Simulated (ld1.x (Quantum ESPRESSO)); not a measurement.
**Logarithmic derivatives: Po (Z = 84), PAW**

ld1.x (Quantum ESPRESSO) 7.5 input, shortened:

```
&input
   title='Po', zed=84., rel=1, dft='PZ', iswitch=3,
   config='[Xe] 4f14 5d10 6s2 6p4'
 /
 &inputp
   pseudotype=3, lpaw=.true., tm=.true., lloc=-2, rcloc=1.15,
   nlcc=.true.,
   which_augfun='BESSEL', rmatch_augfun=1.00
 /
6
6S  1  0   2.00   0.00  1.55  1.90  0.0
6S  1  0   0.00  -0.90  1.55  1.90  0.0
6P  2  1   4.00   0.00  1.55  1.95  0.0
6P  2  1   0.00   3.20  1.55  1.95  0.0
5D  3  2  10.00   0.00  1.05  1.50  0.0
5D  3  2   0.00   0.90  1.05  1.50  0.0
 &test
   configts(1)='5d10 6s2 6p4'
 /
```

The phase is arctan(r·u′/u) with u = r·R(r), unwrapped; energies in Ry, scanned from -4 to 5 Ry. A pole is an energy at which the radial function vanishes at the test radius. The pseudo phase is shifted by a multiple of π to meet the all-electron one at the reference energy, and phase errors are pseudo minus all-electron; the curves can meet again beyond the range given. Levels narrower than the energy grid can be missing from the lists of poles.

```csv
channel,radius (bohr),reference energy (Ry),"poles, all-electron","poles, pseudo",unbroken range about the reference energy with phases within 0.05 rad,phase error 1 Ry above the reference energy (rad)
s,2.15,-1.26,1.47,1.45,the whole range,-0.000
p,2.15,-0.43,4.06,"-1.60, 4.06",above -1.5,+0.001
d,2.15,-2.45,-2.12,-2.12,the whole range,+0.000
```

Note: ghost states, extra bound levels that the all-electron valence spectrum of the same l lacks: s at -106.8 eV, p at -21.4 eV. A true bound ghost makes a file unfit for plane-wave use.

Phases in the d channel:

```
E (Ry)  all-electron  pseudo
 -4.00         1.269   1.269
 -3.76         1.242   1.242
 -3.52         1.201   1.201
 -3.28         1.132   1.132
 -3.04         0.985   0.985
 -2.80         0.489   0.489
 -2.56        -0.938  -0.938
 -2.32        -1.437  -1.437
 -2.08        -1.586  -1.586
 -1.84        -1.658  -1.658
 -1.60        -1.704  -1.704
 -1.36        -1.737  -1.737
 -1.12        -1.765  -1.765
 -0.88        -1.790  -1.790
 -0.64        -1.813  -1.813
 -0.40        -1.837  -1.837
 -0.16        -1.862  -1.862
  0.08        -1.889  -1.889
  0.32        -1.920  -1.920
  0.56        -1.955  -1.954
  0.80        -1.996  -1.996
  1.04        -2.046  -2.046
  1.28        -2.108  -2.108
  1.52        -2.188  -2.188
  1.76        -2.295  -2.295
  2.00        -2.439  -2.439
  2.24        -2.639  -2.638
  2.48        -2.905  -2.904
  2.72        -3.225  -3.223
  2.96        -3.545  -3.542
  3.20        -3.811  -3.808
  3.44        -4.011  -4.007
  3.68        -4.155  -4.152
  3.92        -4.261  -4.258
  4.16        -4.340  -4.338
  4.40        -4.402  -4.399
  4.64        -4.451  -4.448
  4.88        -4.490  -4.487
```

The phases are scanned on a grid, which can step over a narrow ghost, so a range of agreement may be shorter than given.

Time and hardware: the run behind this took 2.8 s of wall time on one thread (processor not recorded).
